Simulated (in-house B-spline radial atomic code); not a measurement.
Settings and results of a run for Po⁻. Method: scalar-relativistic (X2C) LC-wPBE, spin-polarised, spherical fractional occupations, Fermi nucleus of rms radius 5.5628 fm. Calculated with a B-spline radial code for spherical atoms.

Command:
```bash
python run_scf.py task.json out
```
Settings (nuclear radius in fm, mass in u):
```
Z                84
configuration    [Xe] 4f14 5d10 6s2 6p5
hamiltonian      x2c
method           lc_wpbe
spin_polarised   True
nucleus          fermi
rms_radius       5.5628
atomic_mass      208.98243
speed_of_light   137.035999084
```

Output (hartree, bohr):
```
 radial grid: 89 intervals, B-splines of order 8, outer radius 85 bohr

 iter        energy (Eh)    residual
    1      -22196.599733    9.60e-01
    2      -22196.940321    1.88e-01
    3      -22197.794158    2.41e-02
    4      -22197.798262    1.18e-02
    5      -22197.798929    1.17e-03
    6      -22197.799048    5.48e-04
    7      -22197.799083    3.75e-04
    8      -22197.799116    1.40e-04
    9      -22197.799121    3.26e-05
   10      -22197.799122    1.38e-05
   11      -22197.799122    1.24e-06
   12      -22197.799122    2.67e-07

 total energy                    -22197.79912
 kinetic                           26082.2834
 electron-nucleus                 -56422.0264
 Hartree                            8554.2157
 exact exchange                      -18.3475
 exchange-correlation               -393.9242

 orbital      occ     eigenvalue          <r>       <r^2>       <1/r>       r_max
 1s up      1.000     -3412.6920    0.0146543 0.000305752     118.591    0.008451
 1s down    1.000     -3412.6914    0.0146543 0.000305752     118.591    0.008451
 2s up      1.000      -615.7523    0.0644621  0.00498984     28.0382     0.05505
 2s down    1.000      -615.7521    0.0644621  0.00498984     28.0382     0.05505
 2p up      3.000      -528.2880    0.0589635  0.00427173      21.963     0.04548
 2p down    3.000      -528.2876    0.0589635  0.00427174      21.963     0.04548
 3s up      1.000      -149.4593     0.168114   0.0324838     10.0095       0.156
 3s down    1.000      -149.4590     0.168114   0.0324838     10.0095       0.156
 3p up      3.000      -124.4074     0.170071   0.0336636      8.4172       0.156
 3p down    3.000      -124.4070     0.170071   0.0336636      8.4172       0.156
 3d up      5.000       -98.2689     0.155064   0.0281408     7.72908      0.1275
 3d down    5.000       -98.2686     0.155064   0.0281408     7.72908      0.1275
 4s up      1.000       -34.7426     0.370076    0.154732     4.18703      0.3502
 4s down    1.000       -34.7421     0.370075    0.154731     4.18703      0.3502
 4p up      3.000       -26.4790     0.394183    0.176691     3.60125      0.3692
 4p down    3.000       -26.4785      0.39418    0.176687     3.60127      0.3692
 4d up      5.000       -16.7795     0.414452    0.198187     3.20041      0.3754
 4d down    5.000       -16.7788     0.414442    0.198177     3.20047      0.3754
 5s up      1.000        -6.2550     0.811465    0.737345      1.7403      0.7552
 5s down    1.000        -6.2533       0.8115    0.737381     1.74015      0.7552
 5p up      3.000        -3.8891     0.920689     0.95508     1.46397      0.8391
 5p down    3.000        -3.8876     0.920677    0.954939      1.4638      0.8392
 4f up      7.000        -6.3081     0.429341    0.219417     2.81244       0.335
 4f down    7.000        -6.3073     0.429323    0.219398     2.81253       0.335
 5d up      5.000        -1.1555      1.17884     1.60625     1.11687      0.9982
 5d down    5.000        -1.1507      1.17384     1.58979     1.12049      0.9977
 6s up      1.000        -0.5760      2.15324      5.3019      0.6069       1.821
 6s down    1.000        -0.5292      2.12916     5.19012    0.615982       1.803
 6p up      3.000        -0.1185      2.96267     10.3229    0.435619       2.331
 6p down    2.000        -0.0086      3.31402       13.73    0.403611       2.371

 Slater integrals (Eh)
   F0(6s up,6s up)               0.419578
   F0(6s up,6s down)             0.421957
   F0(6s up,6p up)               0.349202
   G1(6s up,6p up)               0.208184
   F0(6s up,6p down)             0.329253
   F0(6s down,6s down)           0.424389
   F0(6s down,6p up)             0.350451
   F0(6s down,6p down)           0.330336
   G1(6s down,6p down)           0.184399
   F0(6p up,6p up)               0.306722
   F2(6p up,6p up)               0.159989
   F0(6p up,6p down)             0.291891
   F2(6p up,6p down)             0.149054
   F0(6p down,6p down)           0.278487
   F2(6p down,6p down)           0.139887
```


Caution: exact exchange at fractional occupations of open shells leaves self-interaction of up to several eV.

One-electron X2C: radii and densities carry no picture-change correction, so inner-shell <1/r> comes out high (for 1s by about 2 % at Z = 33, 5 % at 54, 10 % at 75, 30 % at 118) and <r> low.

The run behind this took 6 s of wall time on one thread (processor not recorded).
